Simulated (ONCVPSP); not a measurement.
# PBE ONCV dataset for Ra (Z = 88), scalar-relativistic all-electron reference.

ONCVPSP 4.0.1 was run on this input:

```
# ATOM AND REFERENCE CONFIGURATION
# atsym  z   nc   nv     iexc    psfile
  Ra 88.00   13    4        4      upf
#
#   n    l    f
    1    0    2.00
    2    0    2.00
    2    1    6.00
    3    0    2.00
    3    1    6.00
    3    2   10.00
    4    0    2.00
    4    1    6.00
    4    2   10.00
    4    3   14.00
    5    0    2.00
    5    1    6.00
    5    2   10.00
    6    0    2.00
    6    1    6.00
    7    0    1.00
    7    1    1.00
#
# PSEUDOPOTENTIAL AND OPTIMIZATION
# lmax
    2
#
#   l,   rc,      ep,       ncon, nbas, qcut
    0    2.50    0.00    5    9    5.00
    1    3.60    0.00    4    8    3.50
    2    2.50    0.13    5    9    3.50
#
# LOCAL POTENTIAL
# lloc, lpopt,  rc(5),   dvloc0
    2    5    2.50    0.00
#
# VANDERBILT-KLEINMAN-BYLANDER PROJECTORs
# l, nproj, debl
    0    2    3.10
    1    2    0.60
    2    0    1.60
#
# MODEL CORE CHARGE
# icmod, fcfact, rcfact
    3    5.75    1.25
#
# LOG DERIVATIVE ANALYSIS
# epsh1, epsh2, depsh
   -3.00    5.00    0.02
#
# OUTPUT GRID
# rlmax, drl
    6.00    0.01
#
# TEST CONFIGURATIONS
# ncnf
    4
# nvcnf
#   n    l    f
    4
    6    0    2.00
    6    1    6.00
    7    0    2.00
    7    1    0.00
#
    4
    6    0    2.00
    6    1    6.00
    7    0    1.00
    7    1    0.00
#
    4
    6    0    2.00
    6    1    6.00
    7    0    0.00
    7    1    0.00
#
    5
    6    0    2.00
    6    1    6.00
    7    0    1.50
    7    1    0.00
    6    2    0.50
#
```

Command:

```bash
oncvpsp.x < Ra.dat > Ra.out
```

Output (shortened: citation, most of the input echo, consistency checks and plot data are left out):

```
ONCVPSP  (Optimized Norm-Conservinng Vanderbilt PSeudopotential)
scalar-relativistic version 4.0.1

#   n    l    f        energy (Ha)
    1    0    2.00    -3.8309528E+03
    2    0    2.00    -7.0407437E+02
    2    1    6.00    -5.9293738E+02
    3    0    2.00    -1.7468731E+02
    3    1    6.00    -1.4348162E+02
    3    2   10.00    -1.1462603E+02
    4    0    2.00    -4.2897997E+01
    4    1    6.00    -3.2692862E+01
    4    2   10.00    -2.1818730E+01
    4    3   14.00    -1.0066137E+01
    5    0    2.00    -8.9617322E+00
    5    1    6.00    -5.9175459E+00
    5    2   10.00    -2.5945645E+00
    6    0    2.00    -1.3360506E+00
    6    1    6.00    -6.5856625E-01
    7    0    1.00    -1.4772039E-01
    7    1    1.00    -5.9268745E-02

Reference configufation results
  iterations    23
  all-electron total energy (Ha)   -2.49742242D+04

Begin loop to  construct optimized pseudo wave functions
and semi-local pseudopoentials for all angular momenta

Calculating optimized projector #   1

 for l=   0

    Fraction of norm inside rc  0.927378
    Optimizing pswf for qcut=   5.00 a_B^-1,  ecut=  12.52 Ha
    Residual kinetic energy error=  1.82D-05 Ha

    Energy error per electron        Cutoff
         Ha          eV             Ha
         0.01000     0.27211        7.38
         0.00100     0.02721        9.52
         0.00010     0.00272       11.27
         0.00001     0.00027       17.26

Calculating optimized projector #   2

 for l=   0

    Fraction of norm inside rc  0.059309
    Optimizing pswf for qcut=   5.00 a_B^-1,  ecut=  12.52 Ha
    Residual kinetic energy error=  6.41D-06 Ha

    Energy error per electron        Cutoff
         Ha          eV             Ha
         0.01000     0.27211        5.73
         0.00100     0.02721        8.53
         0.00010     0.00272       10.56
         0.00001     0.00027       12.19

Calculating optimized projector #   1

 for l=   1

    Fraction of norm inside rc  0.967510
    Optimizing pswf for qcut=   3.50 a_B^-1,  ecut=   6.12 Ha
    Residual kinetic energy error=  3.37D-07 Ha

    Energy error per electron        Cutoff
         Ha          eV             Ha
         0.01000     0.27211        2.76
         0.00100     0.02721        3.71
         0.00010     0.00272        4.58
         0.00001     0.00027        5.17

Calculating optimized projector #   2

 for l=   1

    Fraction of norm inside rc  0.061574
    Optimizing pswf for qcut=   3.50 a_B^-1,  ecut=   6.12 Ha
    Residual kinetic energy error=  4.06D-07 Ha

    Energy error per electron        Cutoff
         Ha          eV             Ha
         0.01000     0.27211        1.79
         0.00100     0.02721        2.86
         0.00010     0.00272        3.64
         0.00001     0.00027        4.38

WARNING wellstate: moderately localized bound state found for n= 6 l=  2
WARNING scattering state with energy  0.05000000
WARNING will be used for the first projector

   Wellstate for l =  2  n =  7
     eigenvalue =   0.0500
     asymptotic potential =   0.5500
     half-point radius = 20.4949

Calculating optimized projector #   1

 for l=   2

    Fraction of norm inside rc  0.065776
    Optimizing pswf for qcut=   3.50 a_B^-1,  ecut=   6.13 Ha
    Residual kinetic energy error=  2.94D-05 Ha

    Energy error per electron        Cutoff
         Ha          eV             Ha
         0.01000     0.27211        1.80
         0.00100     0.02721        2.82
         0.00010     0.00272        4.02
         0.00001     0.00027       10.29

Construct Vanderbilt / Kleinmman-Bylander projectors

B matrix Hermiticity error, ll=   0
   1   2    8.7199E-05

  Orthonormal projector coefficients -2.1852E+01 -7.3584E-01

B matrix Hermiticity error, ll=   1
   1   2    2.2541E-05

  Orthonormal projector coefficients -3.2919E-01  2.3271E-01

Model core correction analysis
  based on d2Exc/dn_idn_j

d2excae - all-electron derivatives

   -2.330746D-02   -1.864074D-02   -1.716719D-03   -8.734903D-04
   -1.864058D-02   -2.089582D-02   -3.920224D-03   -9.902991D-04
   -1.715904D-03   -3.918480D-03   -2.497921D-02   -1.710488D-02
   -8.734119D-04   -9.897223D-04   -1.708646D-02   -2.382512D-02

d2excps - pseudofunction derivatives with no core correction

   -3.371071D-02   -2.473778D-02   -2.641604D-03   -1.270920D-03
   -2.473901D-02   -2.287040D-02   -4.641073D-03   -1.181604D-03
   -2.640983D-03   -4.639306D-03   -2.521464D-02   -1.717351D-02
   -1.270964D-03   -1.181038D-03   -1.715510D-02   -2.384526D-02

rms 2nd derivative error    3.443258E-03

rmatch, rhocmatch    1.4484    2.2625

Teter function model core charge with specified parameters

d2excps - pseudofunction derivatives with core correction

   -2.423165D-02   -1.919077D-02   -1.805530D-03   -8.643917D-04
   -1.919086D-02   -1.957172D-02   -4.138472D-03   -9.333024D-04
   -1.804689D-03   -4.136680D-03   -2.511592D-02   -1.713403D-02
   -8.643220D-04   -9.327175D-04   -1.711564D-02   -2.382618D-02

rms 2nd derivative error    4.576291E-04

Pseudoatom total energy  -24.537076

Diagnostic tests using Vanderbilt-Kleinman-Bylander pseudopotentials
  1 or more projectors used as specified by nproj input data

   l    rcore       rmatch      e in        delta e   norm test  slope test

   0   2.5113049   2.5875535  -1.3360506   0.0000002   1.0001018   1.0000999
   0   2.5113049   2.5875535  -0.1477204   0.0000011   1.0000241   1.0000208

   1   3.6172311   3.7270581  -0.6585662   0.0000001   1.0000756   1.0000735
   1   3.6172311   3.7270581  -0.0592687   0.0000003   1.0000094   1.0000079

   2   2.5113049   2.5875535   0.0500000   0.0000012   1.0000007   1.0000007

 Testing for bound ghosts
   n   l    E NL Schr. Eq   E Basis Diag.   E Cutoff

       0                      -18.197760     55.60  WARNING - GHOST(-)
   1   0       -1.336050       -1.336050     55.60
   2   0       -0.147719       -0.125037     55.60

   2   1       -0.658566       -0.658551     23.33
   3   1       -0.059268       -0.049380     23.33

 Testing for highly-localized positive-energy ghosts
       l    <radius>/rc     E Basis Diag.   E Cutoff

Test configuration 0

   n   l     f        eae           eps        diff
   1   0  2.0000-3830.95278282
   2   0  2.0000 -704.07437331
   2   1  6.0000 -592.93738018
   3   0  2.0000 -174.68731286
   3   1  6.0000 -143.48162432
   3   2 10.0000 -114.62602843
   4   0  2.0000  -42.89799741
   4   1  6.0000  -32.69286233
   4   2 10.0000  -21.81873036
   4   3 14.0000  -10.06613721
   5   0  2.0000   -8.96173216
   5   1  6.0000   -5.91754591
   5   2 10.0000   -2.59456452
   6   0  2.0000   -1.33605062   -1.33605041    2.18D-07
   6   1  6.0000   -0.65856625   -0.65856612    1.30D-07
   7   0  1.0000   -0.14772039   -0.14771924    1.15D-06
   7   1  1.0000   -0.05926874   -0.05926848    2.67D-07

    Total energies and differences
      AE_ref= -2.49742242D+04  AE_tst= -2.49742242D+04  dif=  0.00D+00
      PS_ref= -2.45370762D+01  PS_tst= -2.45370762D+01  dif=  4.26D-14
      PSP excitation error= -4.26D-14

Test configuration 1

   n   l     f        eae           eps        diff
   1   0  2.0000-3830.90094581
   2   0  2.0000 -704.02254607
   2   1  6.0000 -592.88558064
   3   0  2.0000 -174.63541542
   3   1  6.0000 -143.42973143
   3   2 10.0000 -114.57413411
   4   0  2.0000  -42.84610549
   4   1  6.0000  -32.64098220
   4   2 10.0000  -21.76685889
   4   3 14.0000  -10.01426514
   5   0  2.0000   -8.90999178
   5   1  6.0000   -5.86590726
   5   2 10.0000   -2.54312686
   6   0  2.0000   -1.28497173   -1.28521337   -2.42D-04
   6   1  6.0000   -0.60928112   -0.60950940   -2.28D-04
   7   0  2.0000   -0.12059893   -0.12062268   -2.38D-05

    Total energies and differences
      AE_ref= -2.49742242D+04  AE_tst= -2.49743103D+04  dif= -8.60D-02
      PS_ref= -2.45370762D+01  PS_tst= -2.46231322D+01  dif= -8.61D-02
      PSP excitation error=  1.55D-05

Test configuration 2

   n   l     f        eae           eps        diff
   1   0  2.0000-3831.11208771
   2   0  2.0000 -704.23353264
   2   1  6.0000 -593.09655715
   3   0  2.0000 -174.84636500
   3   1  6.0000 -143.64067711
   3   2 10.0000 -114.78508317
   4   0  2.0000  -43.05696922
   4   1  6.0000  -32.85182607
   4   2 10.0000  -21.97768594
   4   3 14.0000  -10.22508493
   5   0  2.0000   -9.12050053
   5   1  6.0000   -6.07626928
   5   2 10.0000   -2.75315950
   6   0  2.0000   -1.49371631   -1.49388626   -1.70D-04
   6   1  6.0000   -0.81570177   -0.81589005   -1.88D-04
   7   0  1.0000   -0.28321674   -0.28321513    1.61D-06

    Total energies and differences
      AE_ref= -2.49742242D+04  AE_tst= -2.49741101D+04  dif=  1.14D-01
      PS_ref= -2.45370762D+01  PS_tst= -2.44229484D+01  dif=  1.14D-01
      PSP excitation error= -3.96D-05

Test configuration 3

   n   l     f        eae           eps        diff
   1   0  2.0000-3831.35967005
   2   0  2.0000 -704.48080411
   2   1  6.0000 -593.34380972
   3   0  2.0000 -175.09355671
   3   1  6.0000 -143.88786117
   3   2 10.0000 -115.03227425
   4   0  2.0000  -43.30398702
   4   1  6.0000  -33.09880451
   4   2 10.0000  -22.22463120
   4   3 14.0000  -10.47201574
   5   0  2.0000   -9.36681515
   5   1  6.0000   -6.32229822
   5   2 10.0000   -2.99855427
   6   0  2.0000   -1.73618819   -1.73603907    1.49D-04
   6   1  6.0000   -1.05320931   -1.05313498    7.43D-05

    Total energies and differences
      AE_ref= -2.49742242D+04  AE_tst= -2.49737372D+04  dif=  4.87D-01
      PS_ref= -2.45370762D+01  PS_tst= -2.40500944D+01  dif=  4.87D-01
      PSP excitation error= -5.30D-06

Test configuration 4

   n   l     f        eae           eps        diff
   1   0  2.0000-3830.89235845
   2   0  2.0000 -704.01331080
   2   1  6.0000 -592.87635686
   3   0  2.0000 -174.62623597
   3   1  6.0000 -143.42055496
   3   2 10.0000 -114.56491093
   4   0  2.0000  -42.83697806
   4   1  6.0000  -32.63184961
   4   2 10.0000  -21.75770941
   4   3 14.0000  -10.00511820
   5   0  2.0000   -8.90082444
   5   1  6.0000   -5.85671242
   5   2 10.0000   -2.53372178
   6   0  2.0000   -1.27535050   -1.27611988   -7.69D-04
   6   1  6.0000   -0.60096356   -0.60143748   -4.74D-04
   7   0  1.5000   -0.11717150   -0.11720242   -3.09D-05
   6   2  0.5000   -0.04423850   -0.04431269   -7.42D-05

    Total energies and differences
      AE_ref= -2.49742242D+04  AE_tst= -2.49742740D+04  dif= -4.98D-02
      PS_ref= -2.45370762D+01  PS_tst= -2.45868314D+01  dif= -4.98D-02
      PSP excitation error=  1.08D-06
```

Note: ghosts flagged at negative energy: s at -495.2 eV; no localised positive-energy state flagged. A true bound ghost makes a file unfit for plane-wave use.

The run took about 4.8 s on one core of a shared server CPU.
